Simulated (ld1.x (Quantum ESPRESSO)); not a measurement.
**Building the ultrasoft potential for Cr (PBE, scalar-relativistic).**

The input file (ld1.x (Quantum ESPRESSO) 7.5):

```
&input
   title='Cr', zed=24., rel=1, dft='PBE', iswitch=3,
   config='[Ar] 3d3 4s0 4p0',
   nld=3, rlderiv=2.25, eminld=-10.0, emaxld=5.0, deld=0.04
 /
 &inputp
   pseudotype=3, tm=.true., lloc=-1, rcloc=1.05,
   nlcc=.true., rcore=1.00,
   which_augfun='PSQ', rmatch_augfun_nc=.true.,
   file_pseudopw='Cr.UPF', file_wfcaegen='ae.wfc', file_wfcncgen='nc.wfc', file_beta='beta', file_chi='chi', file_wfcusgen='us.wfc'
 /
6
3S  1  0   2.00   0.00  1.15  1.30  0.0
4S  2  0   0.00   0.00  1.15  1.30  0.0
3P  2  1   6.00   0.00  1.25  1.30  0.0
4P  3  1   0.00   0.00  1.25  1.30  0.0
3D  3  2   3.00   0.00  1.55  2.05  0.0
3D  3  2   0.00  -0.65  1.55  2.05  0.0
 &test
   configts(1)='3s2 3p6 3d3 4s0 4p0'
 /
```

Command:

```bash
ld1.x < Cr.in > Cr.out
```

The program printed (shortened: banner, matrices, multipoles, cross overlaps and the repeated all-electron block are left out):

```
Program LD1 v.7.5
     --------------------------- All-electron run ----------------------------

     Cr
     scalar relativistic calculation

     atomic number is 24.00
     dft =PBE   lsd =0 sic =0 latt =0  beta=0.20 tr2=1.0E-14
     Exchange-correlation= PBE
                           (   1   4   3   4   0   0   0)
     mesh =1183 r(mesh) =  99.18097 a.u. xmin = -7.00 dx = 0.01250
     1 Ry =  13.60569312 eV, c = 137.03599908

     n l     nl                  e(Ry)          e(Ha)          e(eV)
     1 0     1S 1( 2.00)      -435.1553      -217.5777     -5920.5897
     2 0     2S 1( 2.00)       -52.0102       -26.0051      -707.6343
     2 1     2P 1( 6.00)       -44.1806       -22.0903      -601.1072
     3 0     3S 1( 2.00)        -8.2842        -4.1421      -112.7127
     3 1     3P 1( 6.00)        -6.1549        -3.0775       -83.7420
     3 2     3D 1( 3.00)        -2.8753        -1.4377       -39.1208
     4 0     4S 1( 0.00)        -2.1308        -1.0654       -28.9915
     4 1     4P 1( 0.00)        -1.6650        -0.8325       -22.6541

     final scf error:  7.3E-15 reached in  20 iterations

     Etot =   -2097.111372 Ry,   -1048.555686 Ha,  -28532.653769 eV

     Ekin =    2118.531115 Ry,    1059.265558 Ha,   28824.084223 eV
     Encl =   -4944.291719 Ry,   -2472.145859 Ha,  -67270.515838 eV
     Eh   =     823.731487 Ry,     411.865743 Ha,   11207.437824 eV
     Exc  =     -95.082255 Ry,     -47.541127 Ha,   -1293.659979 eV

     normalization and overlap integrals

     s(1S/1S) =  1.000000  <r> =   0.0636  <r2> =    0.0054  r(max) =   0.0417
     s(2S/2S) =  1.000000  <r> =   0.2931  <r2> =    0.1015  r(max) =   0.2428
     s(2P/2P) =  1.000000  <r> =   0.2599  <r2> =    0.0831  r(max) =   0.1988
     s(3S/3S) =  1.000000  <r> =   0.8879  <r2> =    0.9074  r(max) =   0.7764
     s(3P/3P) =  1.000000  <r> =   0.9381  <r2> =    1.0318  r(max) =   0.7862
     s(3D/3D) =  1.000000  <r> =   1.1076  <r2> =    1.5322  r(max) =   0.7961
     s(4S/4S) =  1.000000  <r> =   2.4212  <r2> =    6.5953  r(max) =   2.1912
     s(4P/4P) =  1.000000  <r> =   2.7504  <r2> =    8.5421  r(max) =   2.4829

     ------------------------ End of All-electron run ------------------------

     --------------------- Generating US pseudopotential ---------------------

      Generating local potential from pseudized AE potential:
      Matching radius rcloc =   1.0500

      Local pseudo, rcloc= 1.048 Estimated cut-off energy=    21.47 Ry

      Computing core charge for nlcc:

       r > 1.01 : true rho core
       r < 1.01 : rho core = a sin(br)/r    a=   0.05  b=   2.88

      Integrated core pseudo-charge :   0.02
      Wfc-us  3S rcutus= 1.313  Estimated cut-off energy=    30.62 Ry
      Wfc-us  4S rcutus= 1.313  Estimated cut-off energy=    60.97 Ry
      Wfc-us  3P rcutus= 1.313  Estimated cut-off energy=    47.74 Ry
      Wfc-us  4P rcutus= 1.313  Estimated cut-off energy=    84.55 Ry
      Wfc-us  3D rcutus= 2.058  Estimated cut-off energy=    28.27 Ry
      Wfc-us  3D rcutus= 2.058  Estimated cut-off energy=    23.88 Ry

     Q pseudized with Bessel functions
     Expected ecutrho=     280.1241 due to l1=  1   l2=  2

     ------------------- End of pseudopotential generation -------------------

     Computing logarithmic derivative in   2.26079
     Computing logarithmic derivative in   2.26079
     Computing the partial wave expansion
     R is outside the sphere for l=    0 j= 0.00
     R is outside the sphere for l=    0 j= 0.00
     R is outside the sphere for l=    1 j= 0.00
     R is outside the sphere for l=    1 j= 0.00
     R is outside the sphere for l=    2 j= 0.00
     R is outside the sphere for l=    2 j= 0.00

     ---------------------- Testing the pseudopotential ----------------------

     Cr
     scalar relativistic calculation

     atomic number is 24.00   valence charge is 14.00
     dft =PBE   lsd =0 sic =0 latt =0  beta=0.20 tr2=1.0E-14
     mesh =1183 r(mesh) =  99.18097 xmin = -7.00 dx = 0.01250

     n l     nl             e AE (Ry)        e PS (Ry)    De AE-PS (Ry)
     1 0     3S   1( 2.00)       -8.28423       -8.28423       -0.00000
     2 1     3P   1( 6.00)       -6.15492       -6.15493        0.00000
     3 2     3D   1( 3.00)       -2.87533       -2.87533        0.00000
     2 0     4S   1( 0.00)       -2.13084       -2.13087        0.00003
     3 1     4P   1( 0.00)       -1.66504       -1.66503       -0.00002

     eps = 2.0E-15  iter =  3

     Etot =   -2097.111372 Ry,   -1048.555686 Ha,  -28532.653769 eV
     Etotps =  -170.055073 Ry,     -85.027536 Ha,   -2313.717136 eV

     Ekin =      51.337832 Ry,      25.668916 Ha,     698.486784 eV
     Encl =    -355.148417 Ry,    -177.574209 Ha,   -4832.040380 eV
     Ehrt =     113.165696 Ry,      56.582848 Ha,    1539.697730 eV
     Ecxc =     -17.542571 Ry,      -8.771285 Ha,    -238.678837 eV
     (Ecc =      -0.007571 Ry,      -0.003786 Ha,      -0.103013 eV)
     Epseu=      38.132388 Ry,      19.066194 Ha,     518.817568 eV

     ---------------------- End of pseudopotential test ----------------------
```

The ghost test of this file was not conclusive. Its overlap operator is not positive definite in a basis up to 400 Ry (lowest eigenvalue s -0.21), so the file is unfit for use: the generalised eigenproblem breaks down once the basis is large enough, and its test numbers describe a broken file.

Generation and configuration tests took about 2 s on one core of a shared server CPU.

Transferability test of the new file with ld1.x, input:

```
&input
   title='Cr', zed=24., rel=1, dft='PBE', iswitch=2,
   config='[Ar] 3d3 4s0 4p0'
 /
 &test
   file_pseudo='Cr.UPF', nconf=8,
   configts(1)='3s2 3p6 3d3 4s0 4p0',
   configts(2)='3s2 3p6 3d5 4s1 4p0',
   configts(3)='3s2 3p6 3d5 4s0 4p0',
   configts(4)='3s2 3p6 3d4 4s0 4p0',
   configts(5)='3s2 3p6 3d2 4s0 4p0',
   configts(6)='3s1 3p6 3d5 4s1 4p0',
   configts(7)='3s2 3p5 3d5 4s1 4p0',
   configts(8)='3s2 3p6 3d5 4s0 4p1'
 /
```

```bash
ld1.x < Cr.test.in > Cr.test.out
```

Pseudopotential blocks of its output, shortened (energy terms left out):

```
     ---------------------- Testing the pseudopotential ----------------------

     n l     nl             e AE (Ry)        e PS (Ry)    De AE-PS (Ry)
     1 0     3S   1( 2.00)       -8.28423       -8.28423       -0.00000
     2 1     3P   1( 6.00)       -6.15492       -6.15493        0.00000
     3 2     3D   1( 3.00)       -2.87533       -2.87533        0.00000
     2 0     4S   1( 0.00)       -2.13084       -2.13087        0.00003
     3 1     4P   1( 0.00)       -1.66504       -1.66503       -0.00002

     eps = 2.0E-15  iter =  3

     Etot =   -2097.111372 Ry,   -1048.555686 Ha,  -28532.653769 eV
     Etotps =  -170.055073 Ry,     -85.027536 Ha,   -2313.717136 eV

     ---------------------- End of pseudopotential test ----------------------

          ---------------------- Testing the pseudopotential ----------------------

     n l     nl             e AE (Ry)        e PS (Ry)    De AE-PS (Ry)
     1 0     3S   1( 2.00)       -5.43824       -5.43569       -0.00255
     2 1     3P   1( 6.00)       -3.33999       -3.33562       -0.00437
     3 2     3D   1( 5.00)       -0.21409       -0.21536        0.00127
     2 0     4S   1( 1.00)       -0.29450       -0.29452        0.00001
     3 1     4P   1( 0.00)       -0.07265       -0.07245       -0.00020

     eps = 6.8E-15  iter = 15

     Etot =   -2101.058399 Ry,   -1050.529200 Ha,  -28586.355814 eV
     Etotps =  -174.004362 Ry,     -87.002181 Ha,   -2367.449945 eV
     dEtot_ae =      -3.947027 Ry
     dEtot_ps =      -3.949289 Ry,   Delta E=       0.002261 Ry

     ---------------------- End of pseudopotential test ----------------------

          ---------------------- Testing the pseudopotential ----------------------

     n l     nl             e AE (Ry)        e PS (Ry)    De AE-PS (Ry)
     1 0     3S   1( 2.00)       -5.95220       -5.94945       -0.00275
     2 1     3P   1( 6.00)       -3.85684       -3.85190       -0.00494
     3 2     3D   1( 5.00)       -0.72577       -0.72762        0.00186
     2 0     4S   1( 0.00)       -0.73147       -0.73180        0.00033
     3 1     4P   1( 0.00)       -0.44104       -0.44099       -0.00005

     eps = 5.7E-15  iter = 11

     Etot =   -2100.551196 Ry,   -1050.275598 Ha,  -28579.454958 eV
     Etotps =  -173.496926 Ry,     -86.748463 Ha,   -2360.545928 eV
     dEtot_ae =      -3.439824 Ry
     dEtot_ps =      -3.441853 Ry,   Delta E=       0.002029 Ry

     ---------------------- End of pseudopotential test ----------------------

          ---------------------- Testing the pseudopotential ----------------------

     n l     nl             e AE (Ry)        e PS (Ry)    De AE-PS (Ry)
     1 0     3S   1( 2.00)       -6.99316       -6.99099       -0.00217
     2 1     3P   1( 6.00)       -4.88474       -4.88105       -0.00370
     3 2     3D   1( 4.00)       -1.67988       -1.68099        0.00111
     2 0     4S   1( 0.00)       -1.37009       -1.37018        0.00009
     3 1     4P   1( 0.00)       -0.98872       -0.98890        0.00018

     eps = 6.4E-16  iter =  9

     Etot =   -2099.371357 Ry,   -1049.685678 Ha,  -28563.402430 eV
     Etotps =  -172.315482 Ry,     -86.157741 Ha,   -2344.471569 eV
     dEtot_ae =      -2.259985 Ry
     dEtot_ps =      -2.260409 Ry,   Delta E=       0.000424 Ry

     ---------------------- End of pseudopotential test ----------------------
```

The test run then stopped with an error in chargeps: “negative rho”.
